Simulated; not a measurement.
# Which isomer of H5NOSi2 gives these data?

These gas-phase data were calculated for one isomer of H5NOSi2 at B3LYP-D3(BJ)/def2-SVP (harmonic, unscaled wavenumbers; equilibrium rotational constants with average atomic masses):

* rotational constants: 11.41, 2.372, 2.01 GHz
* all wavenumbers above 1500 cm⁻¹: 3638, 3528, 2234, 2231, 2192, 1526

Candidates:

(1) `N[Si]O[SiH3]`, a singlet
(2) `O[Si]N[SiH3]`, a singlet

Task: Which structure fits?

Result: Candidate (1). 2 modes lie between 3250 and 3800 cm⁻¹, one for each N–H bond, while (2) has 1.

The same quantities for all candidates:

|  | rotational constants (GHz) | wavenumbers above 1500 cm⁻¹ | E above the lowest, B3LYP-D3(BJ)/def2-SVP (kcal/mol) |
| --- | --- | --- | --- |
| (1) | 11.41, 2.372, 2.01 | 3638, 3528, 2234, 2231, 2192, 1526 | 0.0 |
| (2) | 18.78, 1.923, 1.781 | 3806, 3502, 2249, 2217, 2208 | 13.0 |

Harmonic stretches to hydrogen usually lie a few per cent above observed fundamentals. Each candidate is one conformer. Programs: an electronic-structure code.

Run times: 4 timed runs behind this (inputs of 9 atoms) needed 42 s to 1.8 min of wall time each, on 2 threads of Arm Neoverse N1. Launch command: `dft run input.yaml --threads 2 --pin off --max-ram 4350MiB --events-out events.jsonl --progress --plain --runs-dir runs`. The hosts were shared, and the program was a development build.
